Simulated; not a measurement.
HAlCl, SMILES `[AlH-][Cl]` (charge -1, multiplicity 1).

Z-matrix (Å, degrees):
```
Al
H 1 1.6960
Cl 1 2.3021 2 94.71
```
Charge -1, spin multiplicity 1.

### Question
Give the natural occupations of the active orbitals, the CASSCF energy and the corrected energy for frozen-core SC-NEVPT2@CASSCF(2e,2o)/aug-cc-pVTZ // PBE0-D3(BJ)/def2-TZVPD.

### Answer

natural occupations: 1.89, 0.11
CASSCF energy: -702.1064 Ha
corrected energy: -702.3689 Ha
